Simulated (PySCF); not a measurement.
C3H8OSi2, SMILES C1=C[SiH2][Si@@H]1OC.

Geometry: B3LYP-D3(BJ)/def2-SVP. The structure was generated by enumeration; whether it is a known compound was not checked. One conformer was computed; it need not be the lowest.

Two levels are set side by side: TDDFT-PBE/def2-SVPD (PySCF) and TDDFT-M06-2X/def2-SVPD (PySCF). Vertical, same geometry. The lowest singlet is HOMO→LUMO 98 % with PBE and HOMO→LUMO 75 %, HOMO−1→LUMO 15 % with the other functional; states are paired by order. Differences are taken from unrounded values.

| quantity | TDDFT-M06-2X |
|---|---|
| lowest singlet excitation (eV) | 5.40 |
| lowest triplet excitation (TDA) (eV) | 4.53 |

Problem. What does TDDFT-PBE give, and how far is it from TDDFT-M06-2X? (The exact figures need the calculation; the answer reports its results.)

Solution. 
```json
[
 {"quantity": "lowest singlet excitation (eV)", "TDDFT-PBE": "4.56", "TDDFT-PBE minus TDDFT-M06-2X": "-0.84"},
 {"quantity": "lowest triplet excitation (TDA) (eV)", "TDDFT-PBE": "4.17", "TDDFT-PBE minus TDDFT-M06-2X": "-0.36"}
]
```

A lower first singlet is the usual sign of a functional without exact exchange. Differences between two approximate levels are no errors against the true value.

Rough cost on one machine, each run with all the roots and properties that it gave: TDDFT-M06-2X against TDDFT-PBE about 20 times.
